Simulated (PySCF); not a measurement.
Al(H)2(Cl)(OMe2) (C₂H₈AlClO), SMILES COC.[AlH2][Cl] (of its parts, which are bonded in the computed structure), neutral, multiplicity 1.

Coordinates come from a ωB97X-D3(BJ)/def2-SVP optimisation. The structure was generated by enumeration; whether it is a known compound was not checked.

These are TDA-PBE/def2-SVPD (PySCF) values and carry that method's errors.

Vertical excitations. The molecule is in vacuum.

Computed excitation energies, oscillator strengths and character:
```csv
state,energy (eV),λ (nm),f,main pairs
S1,5.62,220,0.005,HOMO→LUMO 99 %
S2,5.98,207,0.005,HOMO→LUMO+1 99 %
S3,6.29,197,0.003,HOMO→LUMO+2 99 %
S4,6.55,189,0.022,HOMO−1→LUMO 93 %
S5,6.66,186,0.009,HOMO−2→LUMO 97 %
S6,6.86,181,0.006,HOMO−1→LUMO+1 95 %
S7,6.87,180,0.002,"HOMO→LUMO+3 50 %, HOMO→LUMO+4 44 %"
S8,6.97,178,0.033,"HOMO−3→LUMO 43 %, HOMO→LUMO+3 28 %, HOMO→LUMO+4 18 %"
S9,6.98,178,0.020,"HOMO−3→LUMO 43 %, HOMO→LUMO+4 32 %, HOMO→LUMO+5 10 %, HOMO→LUMO+3 9 %"
S10,7.04,176,0.009,HOMO−2→LUMO+1 94 %
T1,5.44,228,0,HOMO→LUMO 97 %
T2,5.90,210,0,HOMO→LUMO+1 98 %
T3,6.08,204,0,HOMO→LUMO+2 97 %
T4,6.35,195,0,HOMO−1→LUMO 98 %
```
Triplets are in the Tamm–Dancoff approximation.
